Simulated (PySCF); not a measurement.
How methods differ on the ionisation energy of Po⁷⁵⁺

Po⁷⁵⁺ [He] 2s2 2p5 (2P) → Po⁷⁶⁺ [He] 2s2 2p4 (3P), as a difference of total energies. Calculation: PySCF 2.14, in an uncontracted even-tempered set (18 s from 57 bohr⁻², ratio 2.2; 13 p from 74 bohr⁻², ratio 2.2; 5 d from 290 bohr⁻², ratio 2.4; 5 f from 430 bohr⁻², ratio 2.4; 4 g from 650 bohr⁻², ratio 2.4); the spin-free X2C one-electron Hamiltonian (Gaussian nucleus). Correlated levels: nothing frozen; virtual orbitals above 40 to 60 times the deepest correlated orbital energy dropped. The calculations carry no spin-orbit coupling.

```tsv
method	ionisation energy (eV)
UHF	21823.7
LDA	21815.6
PBE	21822.1
PBE0	21823.0
r2SCAN	21829.3
r2SCANh	21828.9
TPSS	21822.7
MP2 (all electrons)	21825.7
SCS-MP2 (all electrons)	21825.7
```

Spin-orbit coupling is strong in these open shells (close to jj coupling). The scalar numbers leave it out and a first-order estimate fails, so it can dominate the gap to the real levels.

For this ion Breit and QED terms and the two-electron picture change, all absent here, outweigh the differences among the correlated methods.

For comparison: 21050 ± 100 eV (theoretical estimate listed by NIST; NIST Atomic Spectra Database, ionization energies).
